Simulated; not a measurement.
Born–Oppenheimer molecular dynamics of Cl$_{2}$H$_{2}$OSn (6 atoms, charge 0, multiplicity 1). It starts at the highest image of a converged band. Of that band: Neighbouring images differ by up to 1.8 eV, so the band resolves the path poorly. A vibrational analysis at the climbing image gives one clearly imaginary mode, 1017i cm⁻¹: a first-order saddle point.

All numbers below come from RKS PBE/def2-SVP.

* ensemble: NVE (velocity Verlet)
* time step: 0.5 fs
* steps asked: 200
* starting velocities drawn for: 300 K
* seed: 8008

Frames 1 fs apart, positions in Å.

Velocities at 85 fs (Å/ps):

```
Sn -3.16 0.17 0.57
H 29.86 -60.23 120.02
O 15.25 1.78 -8.33
H 2.54 1.81 -3.24
Cl 1.06 -3.14 -0.59
Cl 1.72 3.41 -0.88
```

```xyz
6
Properties=species:S:1:pos:R:3 time_fs=85 energy_less_start_eV=-1.201 T=2621
Sn -0.385 0.071 0.449
H 2.776 0.215 -0.305
O 3.237 -0.097 0.744
H 3.176 -1.096 0.632
Cl -0.840 1.955 -1.085
Cl -0.893 -1.973 -0.847
6
Properties=species:S:1:pos:R:3 time_fs=86 energy_less_start_eV=-1.798 T=3739
Sn -0.388 0.071 0.450
H 2.815 0.150 -0.167
O 3.252 -0.095 0.735
H 3.179 -1.089 0.630
Cl -0.839 1.951 -1.086
Cl -0.891 -1.970 -0.848
6
Properties=species:S:1:pos:R:3 time_fs=87 energy_less_start_eV=-1.377 T=2887
Sn -0.391 0.071 0.451
H 2.863 0.084 -0.015
O 3.265 -0.094 0.724
H 3.185 -1.074 0.631
Cl -0.838 1.948 -1.086
Cl -0.889 -1.966 -0.848
6
Properties=species:S:1:pos:R:3 time_fs=88 energy_less_start_eV=-0.305 T=971
Sn -0.395 0.071 0.451
H 2.872 0.043 0.062
O 3.281 -0.094 0.718
H 3.195 -1.057 0.638
Cl -0.837 1.944 -1.087
Cl -0.887 -1.962 -0.849
6
Properties=species:S:1:pos:R:3 time_fs=89 energy_less_start_eV=-1.504 T=3129
Sn -0.398 0.071 0.452
H 2.800 0.045 0.002
O 3.301 -0.097 0.719
H 3.210 -1.047 0.654
Cl -0.836 1.941 -1.087
Cl -0.885 -1.958 -0.850
6
Properties=species:S:1:pos:R:3 time_fs=90 energy_less_start_eV=-1.651 T=3465
Sn -0.401 0.072 0.452
H 2.695 0.069 -0.112
O 3.324 -0.100 0.724
H 3.231 -1.050 0.677
Cl -0.835 1.937 -1.087
Cl -0.884 -1.954 -0.851
6
Properties=species:S:1:pos:R:3 time_fs=91 energy_less_start_eV=-1.042 T=2315
Sn -0.404 0.072 0.452
H 2.607 0.093 -0.209
O 3.345 -0.102 0.727
H 3.254 -1.067 0.704
Cl -0.833 1.933 -1.087
Cl -0.882 -1.950 -0.851
6
Properties=species:S:1:pos:R:3 time_fs=92 energy_less_start_eV=-0.517 T=1306
Sn -0.407 0.072 0.453
H 2.550 0.112 -0.270
O 3.363 -0.104 0.727
H 3.278 -1.089 0.731
Cl -0.832 1.929 -1.088
Cl -0.880 -1.946 -0.852
6
Properties=species:S:1:pos:R:3 time_fs=93 energy_less_start_eV=-0.267 T=824
Sn -0.410 0.072 0.453
H 2.527 0.122 -0.291
O 3.380 -0.105 0.725
H 3.303 -1.109 0.758
Cl -0.831 1.925 -1.088
Cl -0.878 -1.942 -0.852
6
Properties=species:S:1:pos:R:3 time_fs=94 energy_less_start_eV=-0.330 T=945
Sn -0.414 0.072 0.454
H 2.539 0.121 -0.274
O 3.394 -0.107 0.721
H 3.327 -1.120 0.784
Cl -0.830 1.921 -1.088
Cl -0.876 -1.938 -0.853
6
Properties=species:S:1:pos:R:3 time_fs=95 energy_less_start_eV=-0.722 T=1702
Sn -0.417 0.073 0.454
H 2.586 0.109 -0.217
O 3.406 -0.108 0.715
H 3.351 -1.117 0.806
Cl -0.828 1.917 -1.088
Cl -0.874 -1.933 -0.854
6
Properties=species:S:1:pos:R:3 time_fs=96 energy_less_start_eV=-1.381 T=2962
Sn -0.420 0.073 0.455
H 2.669 0.086 -0.123
O 3.415 -0.110 0.706
H 3.373 -1.101 0.824
Cl -0.827 1.913 -1.088
Cl -0.872 -1.929 -0.854
```

Of the whole run (100 fs, mean temperature of the second half 2423 K): The conserved energy wandered by up to 7.8 meV per atom (net -6.3 meV per atom), which is poor conservation. The kinetic energy rose, since the run started high on the potential surface and went downhill. It ends in pieces (Cl2Sn + H2O), so much of that is their flight and rotation, not heat. A run of 0.1 ps of so small a system gives no equilibrium averages. The orbitals stay closed-shell, which can raise the energy where a bond breaks towards radicals; this wasn't checked here.

The run took 4.8 min on 2 threads of Arm Neoverse V1 (shared host), peak memory 0.12 GiB.
